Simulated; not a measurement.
A nucleus of charge 106.4 with 104 electrons, configuration [Rn] 5f14 6d3 7s1.

All-electron calculation, Dirac Kohn-Sham, PBEsol, spin-unpolarised, spherical densities, point nucleus; open shells fill j = l - 1/2 first. Program: a radial shooting solver on a logarithmic mesh with Libxc functionals.

Energy parts (eV):
total: -1122135.38
kinetic: 1541000.97
electron-nucleus: -3050544.47
Hartree: 404412.23
exchange-correlation: -17004.11

Orbitals (lengths in bohr, moments of r in powers of bohr; <r^-3> diverges for s and p1/2):
orbital  occ.  eigenvalue (eV)       <r^4>  <r^-3>
1s1/2       2        -167588.9   8.485e-08       -
2s1/2       2        -33237.76  0.00001058       -
2p1/2       2        -32155.89   5.749e-06       -
2p3/2       4        -23996.68  0.00001484   60730
3s1/2       2        -8780.113   0.0003791       -
3p1/2       2        -8297.089   0.0003130       -
3p3/2       4        -6346.678   0.0006209   16090
3d3/2       4        -5644.580   0.0003780    2905
3d5/2       6        -5291.828   0.0004526    2021
4s1/2       2        -2442.772    0.007231       -
4p1/2       2        -2218.129    0.007119       -
4p3/2       4        -1674.046     0.01292    4595
4d3/2       4        -1338.210     0.01251   803.3
4d5/2       6        -1246.171     0.01452   540.1
4f5/2       6        -803.9438     0.01253   144.1
4f7/2       8        -777.4825     0.01343   131.8
5s1/2       2        -611.8653      0.1104       -
5p1/2       2        -516.2122      0.1245       -
5p3/2       4        -367.0780      0.2284    1250
5d3/2       4        -231.8455      0.3246   192.6
5d5/2       6        -210.3085      0.3836   126.5
5f5/2       6         -56.0748       1.264   21.93
5f7/2       8         -52.2195       1.428   19.53
6s1/2       2        -115.6099       2.305       -
6p1/2       2         -84.6397       3.380       -
6p3/2       4         -58.1950       7.451   205.5
6d3/2       3         -25.5670       29.34   17.67
6d5/2       0         -23.6610       36.73   10.99
7s1/2       1         -25.5915       77.61       -

The highest occupied level is 6d3/2 at -25.567 eV. The density falls to 0.001 e/bohr^3 at r = 3.93 bohr. Summed over all electrons, <r^2> = 57.56 bohr^2, which gives a Langevin (diamagnetic) susceptibility term of -45.6 x 10^-6 cm^3/mol.

The calculation behind this took 0.21 s of wall time on one thread (processor not recorded).
